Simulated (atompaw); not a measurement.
**nobelium PAW (atompaw): all-electron and pseudo phase curves**

- Element: nobelium (No)
- Generator: atompaw 4.2.0.5
- Type: PAW
- Functional: PBEsol
- Relativity: scalar-relativistic
- Frozen core: [Xe] 4f14
- Valence charge: 34
- Reference configuration: 5d10 5f14 6s2 6p6 6d0 7s1 7p0 (charge +1)
- Partial waves: 6s (bound): rc 1.46 bohr; 7s (bound): rc 2.82 bohr; 6p (bound): rc 2.06 bohr; 7p (bound, empty): rc 2.82 bohr; 5d (bound): rc 1.30 bohr; 6d (bound, empty): rc 2.82 bohr; 5f (bound): rc 1.20 bohr; 5f channel at 0.1 Ry: rc 1.20 bohr
- Local potential: vpsmatchnc scheme with l = 4 at 0 Ry, radius 2.16 bohr
- Core correction: smooth core density matched at 2.16 bohr
- Augmentation charge: sinc compensation charge, radius 2.56 bohr; PAW radius 2.82 bohr; waves and projectors: custom polynom2 7 10 vanderbiltortho

The phase is arctan(r·u′/u) with u = r·R(r), unwrapped; energies in Ry, scanned from -13 to 5 Ry. A pole is an energy at which the radial function vanishes at the test radius. The pseudo phase is shifted by a multiple of π to meet the all-electron one at the reference energy, and phase errors are pseudo minus all-electron; the curves can meet again beyond the range given. Levels narrower than the energy grid can be missing from the lists of poles.

```csv
channel,radius (bohr),reference energy (Ry),"poles, all-electron","poles, pseudo",unbroken range about the reference energy with phases within 0.05 rad,phase error 1 Ry above the reference energy (rad)
s,2.84,-0.72,"-5.20, 1.72","-5.20, -2.10, 1.67",-2.0 to 3.3,+0.002
p,2.84,-0.37,"-2.23, 3.88","-2.24, 0.31",-2.5 to 0.0,-2.340
d,2.84,-0.44,"-11.26, 0.59","-11.26, 1.21, 2.87",-0.7 to 0.1,+0.078
f,2.84,-0.94,"-0.90, 3.78","-0.90, 3.79",the whole range,+0.000
```

A Bessel basis up to 400 Ry misses an occupied level by 0.12 Ry, so cutoffs were not judged. Note: ghost state, extra bound levels that the all-electron valence spectrum of the same l lacks: s at -28.6 eV (other channels not judged).

Phases in the f channel:

```json
{"E (Ry)": "-13.00", "all-electron": "1.474", "pseudo": "1.474"}
{"E (Ry)": "-12.52", "all-electron": "1.472", "pseudo": "1.472"}
{"E (Ry)": "-12.04", "all-electron": "1.470", "pseudo": "1.470"}
{"E (Ry)": "-11.56", "all-electron": "1.468", "pseudo": "1.468"}
{"E (Ry)": "-11.08", "all-electron": "1.466", "pseudo": "1.466"}
{"E (Ry)": "-10.60", "all-electron": "1.464", "pseudo": "1.464"}
{"E (Ry)": "-10.12", "all-electron": "1.462", "pseudo": "1.462"}
{"E (Ry)": "-9.64", "all-electron": "1.459", "pseudo": "1.459"}
{"E (Ry)": "-9.16", "all-electron": "1.456", "pseudo": "1.456"}
{"E (Ry)": "-8.68", "all-electron": "1.453", "pseudo": "1.453"}
{"E (Ry)": "-8.20", "all-electron": "1.450", "pseudo": "1.450"}
{"E (Ry)": "-7.72", "all-electron": "1.446", "pseudo": "1.446"}
{"E (Ry)": "-7.24", "all-electron": "1.442", "pseudo": "1.442"}
{"E (Ry)": "-6.76", "all-electron": "1.438", "pseudo": "1.438"}
{"E (Ry)": "-6.28", "all-electron": "1.433", "pseudo": "1.433"}
{"E (Ry)": "-5.80", "all-electron": "1.428", "pseudo": "1.428"}
{"E (Ry)": "-5.32", "all-electron": "1.422", "pseudo": "1.422"}
{"E (Ry)": "-4.84", "all-electron": "1.415", "pseudo": "1.415"}
{"E (Ry)": "-4.36", "all-electron": "1.407", "pseudo": "1.407"}
{"E (Ry)": "-3.88", "all-electron": "1.398", "pseudo": "1.398"}
{"E (Ry)": "-3.40", "all-electron": "1.387", "pseudo": "1.387"}
{"E (Ry)": "-2.92", "all-electron": "1.374", "pseudo": "1.374"}
{"E (Ry)": "-2.44", "all-electron": "1.357", "pseudo": "1.357"}
{"E (Ry)": "-1.96", "all-electron": "1.333", "pseudo": "1.333"}
{"E (Ry)": "-1.48", "all-electron": "1.290", "pseudo": "1.290"}
{"E (Ry)": "-1.00", "all-electron": "0.643", "pseudo": "0.644"}
{"E (Ry)": "-0.52", "all-electron": "-1.838", "pseudo": "-1.838"}
{"E (Ry)": "-0.04", "all-electron": "-1.930", "pseudo": "-1.930"}
{"E (Ry)": "0.44", "all-electron": "-2.063", "pseudo": "-2.063"}
{"E (Ry)": "0.92", "all-electron": "-2.361", "pseudo": "-2.360"}
{"E (Ry)": "1.40", "all-electron": "-3.213", "pseudo": "-3.212"}
{"E (Ry)": "1.88", "all-electron": "-4.119", "pseudo": "-4.118"}
{"E (Ry)": "2.36", "all-electron": "-4.441", "pseudo": "-4.440"}
{"E (Ry)": "2.84", "all-electron": "-4.579", "pseudo": "-4.578"}
{"E (Ry)": "3.32", "all-electron": "-4.658", "pseudo": "-4.657"}
{"E (Ry)": "3.80", "all-electron": "-4.714", "pseudo": "-4.713"}
{"E (Ry)": "4.28", "all-electron": "-4.761", "pseudo": "-4.759"}
{"E (Ry)": "4.76", "all-electron": "-4.808", "pseudo": "-4.805"}
```

Time and hardware: the atompaw run behind this took 23 s on one thread of AMD EPYC 7R43. Launch command: `atompaw < No.input > No.log`. The machine was shared, so the time is rough.
